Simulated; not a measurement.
All-electron atom: Pd II in [Kr] 4d9. Calculated with a radial shooting solver on a logarithmic mesh with Libxc functionals: Dirac Kohn-Sham, PW91, spin-unpolarised, spherical densities, point nucleus; open shells are shared between the two j in proportion to 2j + 1.

Spin-orbit splittings of the eigenvalues, e(l+1/2) - e(l-1/2), with zeta = 2 splitting/(2l+1) and mean radii in bohr:

| shell | occ. | splitting (eV) | zeta (eV) | <r> j=l-1/2 | <r> j=l+1/2 |
|---|---|---|---|---|---|
| 2p | 6 | 159.5 | 106.3 | 0.1171 | 0.1221 |
| 3p | 6 | 27.79 | 18.53 | 0.3712 | 0.3820 |
| 3d | 10 | 5.542 | 2.217 | 0.3556 | 0.3591 |
| 4p | 6 | 4.468 | 2.978 | 1.019 | 1.050 |
| 4d | 9 | 0.4808 | 0.1923 | 1.448 | 1.470 |
| 5p | 0 | 0.2420 | 0.1613 | 3.704 | 3.809 |

Cost: the run behind this took 0.17 s (wall time) on one thread (processor not recorded).
